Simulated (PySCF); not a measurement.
PySCF 2.14 output of an unrestricted r2SCAN calculation on a single atom or ion in aug-cc-pVQZ-PP with one added diffuse shell each of s, p, d, f, g type with ECP60MDF (8s8p6d4f3g, 117 functions), with scalar relativity through the core potential:

```
SCF conv_tol = 1e-09
number electrons alpha = 14  beta = 10
    J. W. Furness, A. D. Kaplan, J. Ning, J. P. Perdew, and J. Sun.,  J. Phys. Chem. Lett. 11, 8208-8215 (2020)
    J. W. Furness, A. D. Kaplan, J. Ning, J. P. Perdew, and J. Sun.,  J. Phys. Chem. Lett. 11, 9248-9248 (2020)
    J. W. Furness, A. D. Kaplan, J. Ning, J. P. Perdew, and J. Sun.,  J. Phys. Chem. Lett. 11, 8208-8215 (2020)
    J. W. Furness, A. D. Kaplan, J. Ning, J. P. Perdew, and J. Sun.,  J. Phys. Chem. Lett. 11, 9248-9248 (2020)
cycle= 1 E= -237.678170178973  delta_E= -0.00696  |g|= 0.0157  |ddm|= 0.555
cycle= 2 E= -237.678284381053  delta_E= -0.000114  |g|= 0.0138  |ddm|= 0.0793
cycle= 3 E= -237.678355334155  delta_E= -7.1e-05  |g|= 0.000754  |ddm|= 0.036
cycle= 4 E= -237.678356250219  delta_E= -9.16e-07  |g|= 0.00031  |ddm|= 0.00625
cycle= 5 E= -237.67835635091  delta_E= -1.01e-07  |g|= 2.17e-05  |ddm|= 0.00133
cycle= 6 E= -237.678356352019  delta_E= -1.11e-09  |g|= 2.61e-06  |ddm|= 0.000218
cycle= 7 E= -237.678356352036  delta_E= -1.68e-11  |g|= 3.98e-07  |ddm|= 2.62e-05
converged SCF energy = -237.678356352036  <S^2> = 6.0032712  2S+1 = 5.0013083
```

The run itself started from symmetry-adapted Hartree-Fock orbitals and held the occupation by maximum overlap, on a logarithmic radial grid, so the iterations belong to that start.

Problem. Which element, charge and spin multiplicity is this?

Solution. Po (polonium, neutral), multiplicity 5; the state was [Xe] 4f14 5d10 6s2 6p3 6d1, high-spin 5D determinant (an excited configuration).

Energies and moments cover only the electrons outside the core potential. Spin-orbit coupling is strong in this species (close to jj coupling), so the high-spin LS determinant is a model state, not a physical level. The outer electron is Rydberg-like, and this basis confines it to a smaller radius and binds it less than a complete one would.
